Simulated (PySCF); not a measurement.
Ranking problems on computed properties.

Species are written as SMILES; each is one conformer at its optimised geometry, gas phase, non-relativistic unless stated; the electronic structure was computed with PySCF and density fitting.

Dipoles, sizes and rotational constants follow the conformer. The torsions of the flexible species, by atom-mapped SMILES:
- `[CH2:1][NH:2][C:3](=[S:4])[C:5]#[C:6][C:7]#[N:8]`: C1–N2–C3–S4 180°
- `[CH2:1][C@@H:2]([CH:3]([F:4])[F:5])[C@@H:6]([F:7])[C:8](=[O:9])[OH:10]`: C1–C2–C3–F4 64°, C1–C2–C6–F7 53°, C2–C6–C8–O9 -58°, H–O10–C8–C6 -177°
- `[OH:1][CH:2][O:3][CH2:4][C@H:5]1[CH2:6][CH2:7][O:8]1`: O1–C2–O3–C4 7°, C2–O3–C4–C5 75°, O3–C4–C5–C6 173°, H–O1–C2–O3 -48°
- `[NH2:1][Si@@H:2]1[CH:3]=[CH:4][CH:5][CH2:6]1`: H–N1–Si2–C3 56°, H–N1–Si2–C3 -81°
- `[F:1][c:2]1[n:3][c:4]([C:5]([F:6])([F:7])[F:8])[n:9][o:10]1`: N3–C4–C5–F6 -168°
- `[CH3:1][CH2:2][CH2:3][PH2+:4][CH2:5][CH3:6]`: C1–C2–C3–P4 -55°, C2–C3–P4–C5 -163°, C3–P4–C5–C6 -179°

Question: Rank by isotropic g value, lowest first (unrestricted B3LYP/pcH-1, mean-field spin–orbit at GFN2-xTB geometries).
A. `[CH2][C@@H](C(F)F)[C@@H](F)C(=O)O` [radical]
B. `O[CH]OC[C@H]1CCO1` [radical]
C. `C=[C]C#CC1(F)CSC1` [radical]
D. `C#CC1=NSC([CH2])=N1` [radical]
E. `[CH2]NC(=S)C#CC#N` [radical]

Answer: C (2.00189), A (2.00260), B (2.00327), D (2.00560), E (2.01251).

Question: Rank by smallest rotational constant, highest first (GFN2-xTB).
A. `[CH2][C@@H](C(F)F)[C@@H](F)C(=O)O` [radical]
B. `CCC[PH2+]CC`
C. `C([C@@H]1OCC1)O[CH]O` [radical]
D. `FC(F)(F)c1nc(F)on1`
E. `n1sc([CH2])nc1C#C` [radical]
F. `N[Si@@H]1C=C[CH]C1` [radical]
G. `C1(CSC1)(F)C#C[C]=C` [radical]
H. `[CH2]NC(=S)C#CC#N` [radical]

Answer: F (1.919 GHz), C (1.162 GHz), B (1.082 GHz), E (1.001 GHz), A (0.893 GHz), D (0.751 GHz), H (0.683 GHz), G (0.595 GHz).

Q: Give the two extremes of that set in cm⁻¹.

A: `C=[C]C#CC1(F)CSC1` [doublet state]: 0.0198 cm⁻¹; `N[Si@@H]1C=C[CH]C1` [doublet state]: 0.0640 cm⁻¹.

Cost: 8 timed runs behind this (inputs of 10 to 20 atoms) needed 28 s to 2.8 min of wall time each (median 61 s), on one thread of various AMD EPYC, Arm Neoverse and Intel Xeon processors (where recorded). Some hosts were shared with other jobs, which can slow a run.
